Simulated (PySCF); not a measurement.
Someone meant to run MP2/STO-3G (PySCF) on pinacolborane (C$_{6}$H$_{13}$BO$_{2}$), singlet, geometry from GFN2-xTB.

The PySCF input:
```python
from pyscf import gto, scf, mp

mol = gto.Mole()
mol.atom = '''
    C    -1.77504489   -0.15419211    0.95810353
    C    -0.76840575   -0.13730342   -0.19880335
    C    -1.15823124   -1.21383039   -1.21017274
    O    -0.86942477    1.14841393   -0.81692468
    B     0.21679455    1.88224231   -0.47765229
    O     1.13781395    1.18178064    0.22559658
    C     0.73092190   -0.18813684    0.28138958
    C     0.93589637   -0.71651378    1.70003172
    C     1.64641146   -0.96262237   -0.67469209
    H    -2.76727097    0.03377745    0.55440757
    H    -1.54858855    0.63559343    1.66969349
    H    -1.77551462   -1.11521817    1.46352174
    H    -2.20548957   -1.08539787   -1.47234630
    H    -0.57277491   -1.13035295   -2.12003870
    H    -1.02218357   -2.20221407   -0.77984665
    H     0.34570089    3.00142624   -0.76166501
    H     0.43205319   -0.09141387    2.43008365
    H     1.99904572   -0.70697816    1.92719343
    H     0.56858196   -1.73602217    1.77924377
    H     1.55575249   -0.57339505   -1.68547743
    H     2.67628670   -0.82371634   -0.35394660
    H     1.41402789   -2.02326310   -0.66707659
'''
mol.basis = 'sto-3g'
mol.verbose = 4
mol.build()

mf = scf.RHF(mol)
mf.kernel()

pt = mp.MP2(mf, frozen=18)
pt.kernel()
print('E(MP2) = %.10f' % pt.e_tot)
```

It wrote (shortened):

```
PySCF version 2.14.0

[INPUT] verbose = 4
[INPUT] num. atoms = 22
[INPUT] num. electrons = 70
[INPUT] charge = 0
[INPUT] spin (= nelec alpha-beta = 2S) = 0
[INPUT] symmetry False subgroup None
[INPUT] Mole.unit = angstrom
[INPUT] Symbol           X                Y                Z      unit          X                Y                Z       unit  Magmom
[...]
nuclear repulsion = 501.513728274472
number of shells = 40
number of NR pGTOs = 174
number of NR cGTOs = 58
basis = sto-3g
ecp = {}

******** <class 'pyscf.scf.hf.RHF'> ********
method = RHF
initial guess = minao
damping factor = 0
level_shift factor = 0
DIIS = <class 'pyscf.scf.diis.CDIIS'>
diis_start_cycle = 1
diis_space = 8
diis_damp = 0
SCF conv_tol = 1e-09
SCF conv_tol_grad = None
SCF max_cycles = 50
direct_scf = True
direct_scf_tol = 1e-13
Set gradient conv threshold to 3.16228e-05
Initial guess from minao.
init E= -406.334629364465
[...]
cycle= 1 E= -404.077749103812  delta_E= 2.26  |g|= 0.653  |ddm|= 5.61
[...]
cycle= 2 E= -404.219546704263  delta_E= -0.142  |g|= 0.224  |ddm|= 1.11
[...]
cycle= 3 E= -404.234227905293  delta_E= -0.0147  |g|= 0.0407  |ddm|= 0.293
[...]
cycle= 4 E= -404.235050064618  delta_E= -0.000822  |g|= 0.00417  |ddm|= 0.0905
[...]
cycle= 5 E= -404.235059745635  delta_E= -9.68e-06  |g|= 0.00116  |ddm|= 0.00851
[...]
cycle= 6 E= -404.235060633794  delta_E= -8.88e-07  |g|= 0.000245  |ddm|= 0.00262
[...]
cycle= 7 E= -404.235060669446  delta_E= -3.57e-08  |g|= 5.34e-05  |ddm|= 0.000513
[...]
cycle= 8 E= -404.235060671598  delta_E= -2.15e-09  |g|= 1.26e-05  |ddm|= 0.000132
[...]
cycle= 9 E= -404.235060671714  delta_E= -1.15e-10  |g|= 2.67e-06  |ddm|= 3.27e-05
[...]
Extra cycle  E= -404.235060671717  delta_E= -3.3e-12  |g|= 9.94e-07  |ddm|= 4.62e-06
converged SCF energy = -404.235060671717

******** <class 'pyscf.mp.mp2.RMP2'> ********
nocc = 17, nmo = 40
frozen orbitals 18
E(RMP2) = -404.466869836878  E_corr = -0.231809165161385
E(SCS-RMP2) = -404.484068701146  E_corr = -0.249008029428813
E_corr(same-spin) = -0.0336495793440571
E_corr(oppo-spin) = -0.198159585817328
E(MP2) = -404.4668698369
```

### Question
Diagnose this run.

### Answer
frozen counts orbitals, but it was given the number of core electrons, 18. Valence orbitals are frozen along with the core, and only 17 of the 35 occupied orbitals are correlated. The run ends without an error, but with the wrong result: -404.46687 Eh against -404.66878 Eh for the correct input (126.7 kcal/mol). Signs: MP2 correlation energy -0.2318 Eh in place of -0.4337 Eh. Mend: give the number of core orbitals, or none as in the mended run.
```diff
-pt = mp.MP2(mf, frozen=18)
+pt = mp.MP2(mf)
 pt.kernel()
```
